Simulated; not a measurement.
Cr II, configuration [Ar] 3d5. All-electron calculation, non-relativistic Kohn-Sham, revTPSS, spin-unpolarised, spherical densities, point nucleus; meta-GGA in the generalised Kohn-Sham scheme. Program: a radial shooting solver on a logarithmic mesh with Libxc functionals.

Normalised radial functions P(r) = r R(r), r in bohr:

| r | 2p | 3p | 3d |
|---|---|---|---|
| 0.003472 | 0.0048 | 0.0017 | 0.0000 |
| 0.005056 | 0.0100 | 0.0036 | 0.0000 |
| 0.007364 | 0.0207 | 0.0074 | 0.0000 |
| 0.01064 | 0.0416 | 0.0149 | 0.0001 |
| 0.0155 | 0.0834 | 0.0299 | 0.0003 |
| 0.02257 | 0.1629 | 0.0583 | 0.0009 |
| 0.03287 | 0.3066 | 0.1095 | 0.0026 |
| 0.04788 | 0.5480 | 0.1946 | 0.0072 |
| 0.06973 | 0.9098 | 0.3191 | 0.0191 |
| 0.1016 | 1.3637 | 0.4641 | 0.0476 |
| 0.1479 | 1.7736 | 0.5584 | 0.1091 |
| 0.2154 | 1.8942 | 0.4692 | 0.2243 |
| 0.3138 | 1.5446 | 0.0813 | 0.4033 |
| 0.457 | 0.8710 | -0.5329 | 0.6196 |
| 0.6656 | 0.2971 | -1.0224 | 0.7895 |
| 0.9694 | 0.0511 | -1.0252 | 0.8087 |
| 1.412 | 0.0034 | -0.6333 | 0.6766 |
| 2.056 | 0.0001 | -0.2365 | 0.4709 |
| 2.995 | 0.0000 | -0.0472 | 0.2649 |
| 4.362 | 0.0000 | -0.0040 | 0.1106 |

2p: eigenvalue -566.32 eV, 0 radial nodes, <r> = 0.261 bohr, 90 % of the charge inside 0.428 bohr. 3p: eigenvalue -52.372 eV, 1 radial node at r = 0.332 bohr, <r> = 0.973 bohr, 90 % of the charge inside 1.50 bohr. 3d: eigenvalue -9.619 eV, 0 radial nodes, <r> = 1.40 bohr, 90 % of the charge inside 2.52 bohr.

The calculation behind this took 0.12 s of wall time on one thread (processor not recorded).
